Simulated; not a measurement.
`[F][Zr]([F])([F])[Cl]` + `F/C=C/Br` → `[F][Zr]([F])([F])[Br]` + `F/C=C/Cl` at 400 K and 1 bar (formal exchange of groups at a Zr–Cl bond).

Isolated molecules relaxed with PBE0-D4/def2-TZVP; ΔE leaves out vibrations. CBS: MP2 limit from def2 TZ/QZ plus the TZ coupled-cluster correction, frozen cores. Double bonds are as drawn, so ΔE can hold a change between cis and trans. Elements past krypton have def2 core potentials. For Br, Zr outer-core shells are correlated without core-valence functions, which leaves a few kJ/mol of doubt a bond. Scalar relativity is left out up to krypton.

```json
{"species": "`[F][Zr]([F])([F])[Cl]`", "CCSD(T)/CBS energy (Eh)": "-806.47035", "H − E (kJ/mol)": "48.9", "S (J/(mol·K))": "372.5"}
{"species": "`F/C=C/Br`", "CCSD(T)/CBS energy (Eh)": "-2750.37557", "H − E (kJ/mol)": "112.8", "S (J/(mol·K))": "316.4"}
{"species": "`[F][Zr]([F])([F])[Br]`", "CCSD(T)/CBS energy (Eh)": "-2920.00900", "H − E (kJ/mol)": "48.6", "S (J/(mol·K))": "384.3"}
{"species": "`F/C=C/Cl`", "CCSD(T)/CBS energy (Eh)": "-636.83467", "H − E (kJ/mol)": "113.7", "S (J/(mol·K))": "304.3"}
```

H − E and S are ideal-gas, rigid-rotor, harmonic terms from PBE0-D4/def2-TZVP. 1 Eh = 2625.50 kJ/mol, R = 8.31446 J/(mol·K).

Q: By hand: ΔE, ΔH, ΔS and ΔG.

A: ΔE = (-2920.00900) + (-636.83467) − (-806.47035) − (-2750.37557) = 0.00225 Eh = 5.9 kJ/mol. Δ(H − E) = 48.6 + 113.7 − 48.9 − 112.8 = 0.6, so ΔH = 6.5 kJ/mol. ΔS = 384.3 + 304.3 − 372.5 − 316.4 = -0.3 J/(mol·K). ΔG = 6.5 − 400 × (-0.3)/1000 = 6.6 kJ/mol.

Q: By hand: the equilibrium constant, and the temperature at which ΔG would vanish if ΔH and ΔS stayed fixed.

A: log₁₀ K = −ΔG/(RT ln 10) = -0.9. ΔH and −TΔS have one sign here, so there is no such temperature. One of them is within its doubt of zero, so this could turn.

The number of gas molecules stays the same, so ΔS is small and ΔH decides. A doubt of 5 kJ/mol in ΔE shifts log₁₀ K by 0.7 here. These are equilibria of isolated gas molecules and say nothing of rates. Largest T1 diagnostic: 0.017 (customary marks: 0.02 for closed shells, 0.045 for open ones).

Wall times of runs on species here (5 to 6 atoms): PBE0-D4/def2-TZVP relaxation (4 runs), 8.5 to 26 s each; PBE0-D4/def2-TZVP vibrational analysis (4 runs), 45 to 92 s each. They ran on 2 to 4 threads of Arm Neoverse V1 or Arm Neoverse V2 (where recorded). Some hosts were shared with other jobs. The program was a development build.
